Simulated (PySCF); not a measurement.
Compound: B(NH2tBu)H3, C₄H₁₄BN.
SMILES: `[H]B([H])([H])<-NC(C)(C)C`

The closed-shell ground state was solved at several levels (PySCF, density fitting, gas phase, non-relativistic). Geometry: PBE0-D3(BJ)/def2-SVP; no solvent, vibrations or thermal averaging.

| level | basis functions | total energy (Eh) | HOMO (eV) | LUMO (eV) | gap (eV) | dipole (D) |
| --- | --- | --- | --- | --- | --- | --- |
| KT2/pcSseg-1 | 172 | -244.5657 | -6.27 | -0.55 | 5.72 | 5.45 |
| wB97X-D/def2-SVPD | 232 | -240.2329 | -9.48 | 1.63 | 11.11 | 5.50 |
| PBE0/pcSseg-1 | 172 | -240.1299 | -7.53 | 0.44 | 7.97 | 5.64 |

Question: Estimate the row for B3LYP/pcJ-1, a basis of 302 functions; the other rows only guide the guess.

Answer: Total energy -240.4957 Eh, HOMO -7.36 eV, LUMO 0.13 eV, gap 7.49 eV, dipole 5.61 D.

Question: Over all these levels, which gives the widest orbital gap and which the narrowest?

Answer: wB97X-D/def2-SVPD (range-separated hybrid) has the widest, 11.11 eV, and KT2/pcSseg-1 (GGA) the narrowest, 5.72 eV. Functional and basis both differ between the two, so the spread mixes both effects.

Question: How far do the dipole and the HOMO energy spread over the levels?

Answer: The dipole runs from 5.45 to 5.64 D (mean 5.55 D) and the HOMO from -9.48 to -6.27 eV.

Note: wB97X-D ran without an empirical dispersion term, which enters the total energy and its gradient alone.

Wall-clock times with 20 atoms in the input: PBE0/pcSseg-1 NMR shielding, 74 s; KT2/pcSseg-1 NMR shielding, 89 s; TDDFT wB97X-D/def2-SVPD, 2.3 min; B3LYP/pcJ-1 indirect spin-spin coupling, 3.1 min. They ran on one thread of AMD EPYC. The times give a sense of scale, and aren't a controlled comparison. The hosts were shared with other jobs.
